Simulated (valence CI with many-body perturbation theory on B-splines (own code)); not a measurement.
## Es XXVII: E2, M1 decay

Method: relativistic CI+MBPT: five valence electrons over a frozen Dirac-Fock core [Xe] 4f14, a basis of 7 s, 7 p, 8 d, 6 f, 4 g, 1 h functions for each j, with the one-electron correlation potential Σ1, the two-electron term Σ2, the three-electron term Σ3, Breit, model QED; selected CI, second order for the rest, scaled by the run's own slope (own B-spline code, finite nucleus).

The last digits are not significant, and no measured levels were compared; by estimate large intervals hold to a few tenths of a per cent, small ones and those within an open d or f shell to about a per cent. Among the levels kept, up to 460 cm⁻¹ of a level comes from second order outside the variational space, and about a tenth of that is noise between levels of different J, which matters for small intervals. Excitations out of the core, of the other parity, are not computed and may begin above about 94.8 eV (a cautious bound); beyond it only levels of the ground parity were kept, without lifetimes.

Lines 51 to 100 of 120 in falling wavelength, among levels below 764370 cm⁻¹, chosen from the decays that carry over 1 % of a level's rate. Wavelengths and rates use the calculated energies. Electric multipoles are in the length gauge, E1 and E2 with the static RPA response of the core. S is in atomic units (e²a₀⁴ for E2 and M2, e²a₀⁶ for E3), for M1 in squared Bohr magnetons. Weak lines are less certain than strong ones. Lines between different terms over intervals too small for the method are left out, as are lines whose strength nearly cancels.

Levels are named by their leading jj configuration (3d3/2^4 stands for four electrons in 3d with j = 3/2), which in mixed levels can hold well under half, so a name can repeat and another be missing. Letters in brackets count levels of one name in rising energy.

| λ vac (Å) | Upper | Lower | Type | A (s⁻¹) | S (a.u.) |
| --- | --- | --- | --- | --- | --- |
| 732.1 | (5d3/2 5d5/2^4) J=7/2 [a] | (5d3/2^2 5d5/2^3) J=5/2 [b] | M1 | 1.76e+04 | 2.05e+00 |
| 726.5 | (5d3/2 5d5/2^4) J=9/2 | (5d3/2^2 5d5/2^3) J=7/2 [b] | M1 | 1.03e+04 | 1.46e+00 |
| 725.9 | (5d3/2^2 5d5/2^3) J=13/2 | (5d3/2^3 5d5/2^2) J=11/2 | M1 | 7.69e+03 | 1.53e+00 |
| 725.3 | (5d3/2 5d5/2^4) J=5/2 [a] | (5d3/2^2 5d5/2^3) J=7/2 [a] | M1 | 2.46e+04 | 2.09e+00 |
| 724.8 | (5d3/2^3 5d5/2^2) J=3/2 [a] | (5d3/2^4 5d5/2) J=5/2 | M1 | 5.13e+04 | 2.90e+00 |
| 714.0 | (5d3/2^2 5d5/2^3) J=3/2 [b] | (5d3/2^3 5d5/2^2) J=1/2 | M1 | 4.18e+03 | 2.26e-01 |
| 709.9 | (5d3/2 5d5/2^4) J=9/2 | (5d3/2^2 5d5/2^3) J=9/2 [b] | M1 | 3.07e+04 | 4.08e+00 |
| 706.9 | (5d3/2 5d5/2^4) J=3/2 [a] | (5d3/2^2 5d5/2^3) J=5/2 [b] | M1 | 1.56e+04 | 8.17e-01 |
| 705.0 | (5d3/2^2 5d5/2^3) J=3/2 [a] | (5d3/2^3 5d5/2^2) J=3/2 [a] | M1 | 4.61e+04 | 2.40e+00 |
| 702.1 | (5d3/2 5d5/2^4) J=5/2 [b] | (5d3/2^2 5d5/2^3) J=3/2 [b] | M1 | 1.94e+04 | 1.49e+00 |
| 701.7 | (5d3/2^2 5d5/2^3) J=7/2 [b] | (5d3/2^3 5d5/2^2) J=5/2 [b] | M1 | 9.96e+02 | 1.02e-01 |
| 699.3 | (5d3/2 5d5/2^4) J=3/2 [a] | (5d3/2^2 5d5/2^3) J=3/2 [a] | M1 | 5.39e+04 | 2.73e+00 |
| 697.4 | (5d3/2^2 5d5/2^3) J=5/2 [b] | (5d3/2^3 5d5/2^2) J=3/2 [a] | M1 | 7.76e+03 | 5.85e-01 |
| 690.7 | (5d3/2^2 5d5/2^3) J=5/2 [c] | (5d3/2^3 5d5/2^2) J=5/2 [b] | M1 | 1.63e+03 | 1.19e-01 |
| 687.4 | (5d3/2^2 5d5/2^3) J=9/2 [b] | (5d3/2^3 5d5/2^2) J=9/2 | M1 | 3.74e+04 | 4.50e+00 |
| 687.3 | (5d3/2 5d5/2^4) J=11/2 | (5d3/2^2 5d5/2^3) J=13/2 | M1 | 1.19e+04 | 1.72e+00 |
| 683.9 | (5d3/2^2 5d5/2^3) J=3/2 [b] | (5d3/2^3 5d5/2^2) J=5/2 [b] | M1 | 1.27e+04 | 6.02e-01 |
| 683.6 | (5d3/2^2 5d5/2^3) J=5/2 [b] | (5d3/2^3 5d5/2^2) J=7/2 [a] | M1 | 1.75e+04 | 1.24e+00 |
| 674.1 | (5d3/2 5d5/2^4) J=3/2 [a] | (5d3/2^2 5d5/2^3) J=1/2 [a] | M1 | 4.05e+04 | 1.84e+00 |
| 672.6 | (5d3/2^2 5d5/2^3) J=7/2 [b] | (5d3/2^3 5d5/2^2) J=9/2 | M1 | 1.08e+04 | 9.72e-01 |
| 669.8 | (5d3/2^3 5d5/2^2) J=9/2 | (5d3/2^4 5d5/2) J=5/2 | E2 | 4.16e+01 | 5.01e-02 |
| 669.7 | (5d3/2 5d5/2^4) J=7/2 [a] | (5d3/2^2 5d5/2^3) J=9/2 [a] | M1 | 3.61e+04 | 3.21e+00 |
| 663.6 | (5d3/2^2 5d5/2^3) J=7/2 [c] | (5d3/2^3 5d5/2^2) J=7/2 [b] | M1 | 1.42e+04 | 1.23e+00 |
| 661.8 | (5d3/2^2 5d5/2^3) J=7/2 [a] | (5d3/2^3 5d5/2^2) J=5/2 [a] | M1 | 1.35e+04 | 1.16e+00 |
| 661.2 | (5d3/2^2 5d5/2^3) J=1/2 [b] | (5d3/2^3 5d5/2^2) J=1/2 | M1 | 2.25e+04 | 4.83e-01 |
| 650.7 | (5d3/2^2 5d5/2^3) J=9/2 [b] | (5d3/2^3 5d5/2^2) J=11/2 | M1 | 1.22e+04 | 1.24e+00 |
| 644.3 | (5d3/2 5d5/2^4) J=5/2 [a] | (5d3/2^2 5d5/2^3) J=5/2 [a] | M1 | 1.21e+05 | 7.20e+00 |
| 643.2 | (5d3/2^3 5d5/2^2) J=5/2 [b] | (5d3/2^4 5d5/2) J=5/2 | M1 | 7.96e+02 | 4.71e-02 |
| 643.2 | (5d3/2^3 5d5/2^2) J=5/2 [b] | (5d3/2^4 5d5/2) J=5/2 | E2 | 2.12e+02 | 1.25e-01 |
| 642.3 | (5d3/2 5d5/2^4) J=11/2 | (5d3/2^2 5d5/2^3) J=9/2 [a] | M1 | 1.57e+04 | 1.86e+00 |
| 641.1 | (5d3/2 5d5/2^4) J=7/2 [a] | (5d3/2^2 5d5/2^3) J=7/2 [a] | M1 | 3.14e+04 | 2.45e+00 |
| 631.8 | (5d3/2 5d5/2^4) J=11/2 | (5d3/2^2 5d5/2^3) J=11/2 | M1 | 5.07e+04 | 5.69e+00 |
| 626.2 | (5d3/2^2 5d5/2^3) J=9/2 [b] | (5d3/2^3 5d5/2^2) J=7/2 [a] | M1 | 1.08e+04 | 9.86e-01 |
| 625.8 | (5d3/2^2 5d5/2^3) J=7/2 [c] | (5d3/2^3 5d5/2^2) J=5/2 [b] | M1 | 6.76e+03 | 4.91e-01 |
| 623.1 | (5d3/2^2 5d5/2^3) J=3/2 [c] | (5d3/2^3 5d5/2^2) J=3/2 [b] | M1 | 8.86e+03 | 3.18e-01 |
| 618.6 | (5d3/2^3 5d5/2^2) J=1/2 | (5d3/2^4 5d5/2) J=5/2 | E2 | 1.18e+02 | 1.91e-02 |
| 616.2 | (5d3/2^2 5d5/2^3) J=5/2 [c] | (5d3/2^3 5d5/2^2) J=3/2 [a] | M1 | 1.05e+04 | 5.45e-01 |
| 614.4 | (5d3/2 5d5/2^4) J=5/2 [b] | (5d3/2^2 5d5/2^3) J=5/2 [b] | M1 | 2.51e+04 | 1.29e+00 |
| 613.9 | (5d3/2^2 5d5/2^3) J=7/2 [b] | (5d3/2^3 5d5/2^2) J=7/2 [a] | M1 | 7.06e+02 | 4.84e-02 |
| 610.7 | (5d3/2^2 5d5/2^3) J=3/2 [b] | (5d3/2^3 5d5/2^2) J=3/2 [a] | M1 | 8.45e+03 | 2.86e-01 |
| 608.6 | (5d3/2 5d5/2^4) J=5/2 [b] | (5d3/2^2 5d5/2^3) J=3/2 [a] | M1 | 6.87e+03 | 3.45e-01 |
| 607.7 | (5d3/2^3 5d5/2^2) J=7/2 [b] | (5d3/2^4 5d5/2) J=5/2 | M1 | 9.99e+02 | 6.65e-02 |
| 605.4 | (5d3/2^2 5d5/2^3) J=5/2 [c] | (5d3/2^3 5d5/2^2) J=7/2 [a] | M1 | 2.43e+04 | 1.20e+00 |
| 602.6 | (5d3/2^2 5d5/2^3) J=7/2 [c] | (5d3/2^3 5d5/2^2) J=9/2 | M1 | 1.42e+04 | 9.22e-01 |
| 598.8 | (5d3/2 5d5/2^4) J=9/2 | (5d3/2^2 5d5/2^3) J=9/2 [a] | M1 | 1.19e+03 | 9.49e-02 |
| 598.4 | (5d3/2^2 5d5/2^3) J=9/2 [c] | (5d3/2^3 5d5/2^2) J=7/2 [b] | M1 | 1.49e+04 | 1.18e+00 |
| 592.0 | (5d3/2^2 5d5/2^3) J=5/2 [d] | (5d3/2^3 5d5/2^2) J=3/2 [b] | M1 | 1.42e+04 | 6.54e-01 |
| 591.9 | (5d3/2^2 5d5/2^3) J=3/2 [a] | (5d3/2^3 5d5/2^2) J=5/2 [a] | M1 | 2.94e+04 | 9.04e-01 |
| 589.6 | (5d3/2 5d5/2^4) J=9/2 | (5d3/2^2 5d5/2^3) J=11/2 | M1 | 1.08e+04 | 8.24e-01 |
| 577.0 | (5d3/2 5d5/2^4) J=7/2 [a] | (5d3/2^2 5d5/2^3) J=5/2 [a] | M1 | 4.64e+03 | 2.64e-01 |

Run time: the run behind this needed 39 min of wall time on one thread of Arm Neoverse N1. The host was shared with other jobs, which can slow a run.
